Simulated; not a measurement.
Harmonic frequencies (cm⁻¹) at PBE0-D4/def2-TZVP from the program: 106, 232, 396, 514, 594, 817, 890, 924, 957, 1034, 1197, 1249, 1364, 1452, 1829, 3097, 3151, 3535.

Each molecule was computed in one conformer, which needn't be the lowest.

Task: Which molecule is it?
A. `ClB1O[SiH2]1`
B. `N=C(F)CCl`
C. `FC/N=C/Cl`
D. `CSSS`

Result: B.

Wall times of runs on species here: PBE0-D4/def2-TZVP vibrational analysis (4 runs), 57 s to 2.4 min each. They ran on 2 threads of Arm Neoverse V1 or Arm Neoverse V2. Shared hosts; development build.
